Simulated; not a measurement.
Species: neutral nobelium. Configuration: [Rn] 5f14 7s1 6f1 (not the ground configuration).

Calculated with a radial shooting solver on a logarithmic mesh with Libxc functionals: Dirac Kohn-Sham, PBE, spin-unpolarised, spherical densities, finite nucleus; open shells are shared between the two j in proportion to 2j + 1; Fermi nuclear charge, rms radius 5.9 fm (estimated from 0.836 A^(1/3) + 0.57 fm).

Energy parts (Ry):
| part | energy |
|---|---|
| total | -73518.9926 |
| kinetic | 96019.8491 |
| electron-nucleus | -195367.3378 |
| Hartree | 26994.8502 |
| exchange-correlation | -1166.3542 |

Orbitals (lengths in bohr, moments of r in powers of bohr; r(90%) holds 90 % of the orbital's charge):
| orbital | occ. | eigenvalue (Ry) | r(90%) | <r^4> |
|---|---|---|---|---|
| 1s1/2 | 2 | -10986.04 | 0.0218 | 1.109e-07 |
| 2s1/2 | 2 | -2137.370 | 0.0764 | 0.00001418 |
| 2p1/2 | 2 | -2072.254 | 0.0654 | 7.781e-06 |
| 2p3/2 | 4 | -1595.538 | 0.0810 | 0.00001798 |
| 3s1/2 | 2 | -556.6299 | 0.186 | 0.0005041 |
| 3p1/2 | 2 | -525.9463 | 0.178 | 0.0004171 |
| 3p3/2 | 4 | -413.1826 | 0.207 | 0.0007648 |
| 3d3/2 | 4 | -364.9633 | 0.184 | 0.0004708 |
| 3d5/2 | 6 | -343.6457 | 0.191 | 0.0005551 |
| 4s1/2 | 2 | -149.9551 | 0.387 | 0.009740 |
| 4p1/2 | 2 | -135.5062 | 0.387 | 0.009625 |
| 4p3/2 | 4 | -104.6248 | 0.441 | 0.01640 |
| 4d3/2 | 4 | -81.87220 | 0.442 | 0.01622 |
| 4d5/2 | 6 | -76.45549 | 0.457 | 0.01863 |
| 4f5/2 | 6 | -46.47293 | 0.448 | 0.01689 |
| 4f7/2 | 8 | -44.95046 | 0.455 | 0.01803 |
| 5s1/2 | 2 | -34.86318 | 0.770 | 0.1558 |
| 5p1/2 | 2 | -28.80145 | 0.797 | 0.1779 |
| 5p3/2 | 4 | -20.67403 | 0.915 | 0.3086 |
| 5d3/2 | 4 | -11.81556 | 1.02 | 0.4676 |
| 5d5/2 | 6 | -10.62349 | 1.06 | 0.5494 |
| 5f5/2 | 6 | -0.89618 | 1.67 | 4.137 |
| 5f7/2 | 8 | -0.72456 | 1.75 | 5.340 |
| 6s1/2 | 2 | -5.03484 | 1.73 | 3.902 |
| 6p1/2 | 2 | -3.22401 | 1.95 | 6.382 |
| 6p3/2 | 4 | -2.01165 | 2.41 | 14.73 |
| 6f5/2 | 0.428571 | -0.03167 | 23.7 | 137200 |
| 6f7/2 | 0.571429 | -0.03165 | 23.7 | 137300 |
| 7s1/2 | 1 | -0.59038 | 5.01 | 269.2 |

The highest occupied level is 6f7/2 at -0.431 eV. The electron density at the nucleus is 1.449e+07 e/bohr^3. Summed over all electrons, <r^2> = 382.2 bohr^2, which gives a Langevin (diamagnetic) susceptibility term of -303 x 10^-6 cm^3/mol. The density falls to 0.001 e/bohr^3 at r = 4.31 bohr.

Cost: the calculation behind this took 0.23 s of wall time on one thread (processor not recorded).
